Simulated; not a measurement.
Values are calculated unless marked as measured or tabulated.
Species: Bh2+. Configuration: [Rn] 5f14 6d4 7d1 (not the ground configuration). Code: a radial shooting solver on a logarithmic mesh with Libxc functionals. Model: scalar-relativistic Kohn-Sham, r2SCAN, spin-polarised, spherical densities, finite nucleus; open shells are filled with parallel spins first (spin-orbit coupling, left out, can overturn this in heavy ions); meta-GGA in the generalised Kohn-Sham scheme; Fermi nuclear charge, rms radius 5.97 fm (estimated from 0.836 A^(1/3) + 0.57 fm).

Unscreened Slater integrals over Kohn-Sham orbitals (cm^-1). They are taken over the spin-up orbitals.

\begin{tabular}{lr}
integral & value \\ \hline
F0(7d,7d) & 38121 \\
F2(7d,7d) & 21242 \\
F4(7d,7d) & 14603 \\
F0(7d,6d) & 47793 \\
F2(7d,6d) & 11369 \\
F4(7d,6d) & 5057.1 \\
G0(7d,6d) & 2423.9 \\
G2(7d,6d) & 3247.9 \\
G4(7d,6d) & 2708.0 \\
F0(7d,5f) & 50435 \\
F2(7d,5f) & 5130.8 \\
F4(7d,5f) & 2099.3 \\
G1(7d,5f) & 1437.6 \\
G3(7d,5f) & 1338.9 \\
G5(7d,5f) & 1093.3 \\
F0(7d,6p) & 49282 \\
F2(7d,6p) & 8384.9 \\
G1(7d,6p) & 4823.5 \\
G3(7d,6p) & 3338.2 \\
F0(6d,6d) & 104550 \\
F2(6d,6d) & 56207 \\
F4(6d,6d) & 37720 \\
F0(6d,5f) & 129960 \\
F2(6d,5f) & 39106 \\
F4(6d,5f) & 19661 \\
G1(6d,5f) & 15482 \\
G3(6d,5f) & 13154 \\
G5(6d,5f) & 10381 \\
F0(6d,6p) & 119910 \\
F2(6d,6p) & 58805 \\
G1(6d,6p) & 65726 \\
G3(6d,6p) & 41409 \\
F0(5f,5f) & 238950 \\
F2(5f,5f) & 120540 \\
F4(5f,5f) & 79741 \\
F6(5f,5f) & 58996 \\
F0(5f,6p) & 173170 \\
F2(5f,6p) & 71011 \\
G2(5f,6p) & 37895 \\
G4(5f,6p) & 29320 \\
F0(6p,6p) & 148470 \\
F2(6p,6p) & 81466 \\
\end{tabular}

Derived for the open shells (J is the average intra-shell exchange parameter used in DFT+U). 6d: Racah B = F2/49 - 5 F4/441 = 719.4 cm^-1, C = 35 F4/441 = 2994 cm^-1, C/B = 4.16, F4/F2 = 0.671, J = (F2 + F4)/14 = 6709 cm^-1. 7d: Racah B = F2/49 - 5 F4/441 = 268.0 cm^-1, C = 35 F4/441 = 1159 cm^-1, C/B = 4.33, F4/F2 = 0.687, J = (F2 + F4)/14 = 2560 cm^-1.

Time and hardware: the calculation behind this took 0.44 s of wall time on one thread (processor not recorded).
